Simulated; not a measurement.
Fm3+, 97 electrons, occupied as [Rn] 5f(up 6.625, down 4.375) (fractional occupations, a model configuration). Calculated with a radial shooting solver on a logarithmic mesh with Libxc functionals: scalar-relativistic Kohn-Sham, BLYP, spin-polarised, spherical densities, point nucleus.

Local quantities along the radius. ELF = 1/(1 + alpha^2) is the electron localisation function; alpha = (tau - tau_W)/tau_unif compares the Pauli kinetic energy density with that of the uniform gas (summed over spins); s = |grad rho|/(2 (3 pi^2)^(1/3) rho^(4/3)) is the reduced gradient. tau is taken from the large components.

| r (bohr) | ELF | alpha | s |
|---|---|---|---|
| 0.001037 | 1.000 | 0.01968 | 0.9473 |
| 0.001394 | 0.999 | 0.02415 | 0.8361 |
| 0.001859 | 0.999 | 0.03076 | 0.7599 |
| 0.0025 | 0.998 | 0.04179 | 0.7104 |
| 0.003334 | 0.996 | 0.06046 | 0.6878 |
| 0.004483 | 0.991 | 0.09693 | 0.6897 |
| 0.005979 | 0.972 | 0.1709 | 0.7143 |
| 0.008039 | 0.895 | 0.3429 | 0.7521 |
| 0.01072 | 0.663 | 0.7129 | 0.7590 |
| 0.01441 | 0.381 | 1.276 | 0.6352 |
| 0.01923 | 0.363 | 1.325 | 0.3937 |
| 0.02585 | 0.594 | 0.8271 | 0.2819 |
| 0.03448 | 0.746 | 0.5832 | 0.3503 |
| 0.04635 | 0.638 | 0.7539 | 0.4646 |
| 0.06182 | 0.367 | 1.315 | 0.3982 |
| 0.08312 | 0.491 | 1.018 | 0.1998 |
| 0.1109 | 0.701 | 0.6535 | 0.3014 |
| 0.149 | 0.463 | 1.077 | 0.4400 |
| 0.1988 | 0.382 | 1.271 | 0.1880 |
| 0.2673 | 0.703 | 0.6501 | 0.2602 |
| 0.3565 | 0.540 | 0.9237 | 0.5184 |
| 0.4793 | 0.321 | 1.453 | 0.3358 |
| 0.6392 | 0.633 | 0.7614 | 0.3026 |
| 0.8594 | 0.511 | 0.9777 | 0.4710 |
| 1.146 | 0.457 | 1.091 | 0.5073 |
| 1.541 | 0.540 | 0.9227 | 0.7060 |
| 2.055 | 0.386 | 1.262 | 1.290 |
| 2.763 | 0.079 | 3.410 | 2.911 |
| 3.686 | 0.003 | 18.27 | 8.289 |
| 4.955 | 0.000 | 240.7 | 34.15 |

On this mesh the ELF has minima near r = 0.017, 0.062, 0.17, 0.48, 0.99 bohr, which separate the shells, and maxima near 0.034 (0.75), 0.11 (0.70), 0.27 (0.70), 0.64 (0.63), 1.5 (0.54).

The run behind this took 0.39 s of wall time on one thread (processor not recorded).
